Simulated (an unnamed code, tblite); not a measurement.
Cost and result up the ladder for methyldiphenylsulfonium, `C[S+](c1ccccc1)c1ccccc1` (27 atoms). Total charge 1; singlet. Geometry: PBE0-D4/def2-SVP.

| atom | x (Å) | y (Å) | z (Å) |
| --- | --- | --- | --- |
| C1 | -1.797 | -1.074 | 1.649 |
| S2 | -1.509 | -0.206 | 0.101 |
| C3 | -0.567 | 1.222 | 0.596 |
| C4 | 0.781 | 1.129 | 0.947 |
| C5 | 1.441 | 2.288 | 1.342 |
| C6 | 0.760 | 3.507 | 1.381 |
| C7 | -0.583 | 3.581 | 1.017 |
| C8 | -1.261 | 2.433 | 0.614 |
| C9 | -0.381 | -1.232 | -0.812 |
| C10 | -0.324 | -0.968 | -2.183 |
| C11 | 0.548 | -1.711 | -2.972 |
| C12 | 1.332 | -2.711 | -2.396 |
| C13 | 1.251 | -2.973 | -1.028 |
| C14 | 0.393 | -2.231 | -0.219 |
| H15 | -0.861 | -1.199 | 2.207 |
| H16 | -2.265 | -2.039 | 1.410 |
| H17 | -2.497 | -0.447 | 2.218 |
| H18 | 1.314 | 0.177 | 0.897 |
| H19 | 2.496 | 2.240 | 1.617 |
| H20 | 1.289 | 4.412 | 1.689 |
| H21 | -1.108 | 4.538 | 1.040 |
| H22 | -2.311 | 2.483 | 0.314 |
| H23 | -0.951 | -0.193 | -2.630 |
| H24 | 0.605 | -1.515 | -4.044 |
| H25 | 2.008 | -3.298 | -3.021 |
| H26 | 1.859 | -3.762 | -0.583 |
| H27 | 0.337 | -2.450 | 0.848 |

The unnamed code on 4 threads of Intel Xeon on a shared host; xTB runs through tblite. Times are rough, summed over both states, and most runs start from the orbitals of an earlier one. PBE0-D4/def2-SVP serves as the yardstick here, not as an exact answer. The other state is a triplet.

The xTB rows come from tblite.

xTB has no spin-polarisation term.

```
           level  functions  wall time  vertical triplet (eV)  difference from PBE0-D4/def2-SVP (eV)
        GFN2-xTB         74          -                   4.01                                  -0.04
        GFN1-xTB         87          -                   4.05                                   0.00
 PBE-D4/def2-SVP        265       39 s                   4.00                                  -0.05
PBE0-D4/def2-SVP        265       74 s                   4.05                                   0.00
```

Wall time of the runs with 27 atoms in the input: PBE-D4/def2-SVP single point in the unnamed code (2 runs), 11 to 28 s each on 4 threads; PBE0-D4/def2-SVP single point in the unnamed code (2 runs), 23 to 51 s each on 4 threads. They ran on Intel Xeon at 2.5 GHz. Each time covers all that its run computed. The machines were shared, and the unnamed code was a development build.
